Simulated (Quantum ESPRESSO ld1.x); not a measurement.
Po III, 82 electrons, occupied as [Hg] 6p2 (the NIST ground configuration). Calculated with ld1.x of Quantum ESPRESSO 7.5: Dirac Kohn-Sham, BLYP, spin-unpolarised, spherical densities, point nucleus; open shells are shared between the two j in proportion to 2j + 1.

Unscreened Slater integrals over Kohn-Sham orbitals (cm^-1). Large and small components are both included.

| integral | value |
|---|---|
| F0(6p3/2,6p3/2) | 77081 |
| F2(6p3/2,6p3/2) | 42127 |
| F0(6p3/2,6p1/2) | 80949 |
| G2(6p3/2,6p1/2) | 42732 |
| F0(6p3/2,6s1/2) | 85740 |
| G1(6p3/2,6s1/2) | 50889 |
| F0(6p3/2,5d5/2) | 94731 |
| F2(6p3/2,5d5/2) | 29854 |
| G1(6p3/2,5d5/2) | 10514 |
| G3(6p3/2,5d5/2) | 9301.3 |
| F0(6p3/2,5d3/2) | 95119 |
| F2(6p3/2,5d3/2) | 28897 |
| G1(6p3/2,5d3/2) | 9324.1 |
| G3(6p3/2,5d3/2) | 8496.6 |
| F0(6p1/2,6p1/2) | 85746 |
| F0(6p1/2,6s1/2) | 91865 |
| G1(6p1/2,6s1/2) | 61761 |
| F0(6p1/2,5d5/2) | 103950 |
| G3(6p1/2,5d5/2) | 13812 |
| F0(6p1/2,5d3/2) | 104460 |
| G1(6p1/2,5d3/2) | 15085 |
| F0(6s1/2,6s1/2) | 99982 |
| F0(6s1/2,5d5/2) | 117750 |
| G2(6s1/2,5d5/2) | 24714 |
| F0(6s1/2,5d3/2) | 118510 |
| G2(6s1/2,5d3/2) | 22508 |
| F0(5d5/2,5d5/2) | 166810 |
| F2(5d5/2,5d5/2) | 87607 |
| F4(5d5/2,5d5/2) | 58778 |
| F0(5d5/2,5d3/2) | 169520 |
| F2(5d5/2,5d3/2) | 88963 |
| G2(5d5/2,5d3/2) | 88794 |
| G4(5d5/2,5d3/2) | 59612 |
| F0(5d3/2,5d3/2) | 172390 |
| F2(5d3/2,5d3/2) | 90572 |

Run time: the run behind this took 1.3 s on one thread (processor not recorded).
